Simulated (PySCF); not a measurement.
Rows and methods have been separated. Pair them.

C₂H₄BBrF₂.
SMILES: `B(F)(F)CCBr`

The closed-shell ground state was solved 7 times with PySCF (density fitting, gas phase), always in the pcSseg-2 basis (299 functions), with these functionals: B3LYP, B97-2, BHandHLYP, CAM-B3LYP, KT2, LC-wPBE and mPW1PW91. Isolated species at its PBE0-D3(BJ)/def2-SVP geometry (one conformer only). Relativistic effects, spin–orbit coupling among them, are left out although an element past zinc is present.

```
row  total energy (Eh)  HOMO (eV)  LUMO (eV)  dipole (D)
  P         -2891.8083      -6.85      -1.36        0.54
  Q         -2877.7389      -8.08      -0.32        0.53
  R         -2877.0954     -10.84       1.85        0.50
  S         -2877.6639      -7.80      -0.59        0.52
  T         -2877.4754      -9.22       0.48        0.50
  U         -2877.6514      -9.42       0.61        0.49
  V         -2878.2034      -7.80      -0.33        0.55
```

Problem. Which functional belongs to which row?

Solution. P = KT2, Q = mPW1PW91, R = LC-wPBE, S = B3LYP, T = BHandHLYP, U = CAM-B3LYP, V = B97-2. By rising HOMO–LUMO gap: KT2 (GGA) 5.49 eV; B3LYP (global hybrid, 20 % exact exchange) 7.21 eV; B97-2 (global hybrid, 21 % exact exchange) 7.47 eV; mPW1PW91 (global hybrid, 25 % exact exchange) 7.76 eV; BHandHLYP (global hybrid, 50 % exact exchange) 9.70 eV; CAM-B3LYP (range-separated hybrid) 10.03 eV; LC-wPBE (range-separated hybrid) 12.69 eV. Total energies of different functionals aren't bounds to one another; each is stationary for its own functional.

The values belong to the conformer `[F:1][B:2]([F:3])[CH2:4][CH2:5][Br:6]`: F1–B2–C4–C5 8°, B2–C4–C5–Br6 -179°.

Wall-clock times with 10 atoms in the input: B97-2/pcSseg-2 NMR shielding, 50 s; mPW1PW91/pcSseg-2 NMR shielding, 50 s; BHandHLYP/pcSseg-2 NMR shielding, 50 s; B3LYP/pcSseg-2 NMR shielding, 69 s; CAM-B3LYP/pcSseg-2 NMR shielding, 70 s; LC-wPBE/pcSseg-2 NMR shielding, 78 s; KT2/pcSseg-2 NMR shielding, 80 s. They ran on one thread of Arm Neoverse N1 or Arm Neoverse V1. The times give a sense of scale, and aren't a controlled comparison. The hosts were shared with other jobs, which can slow a run.
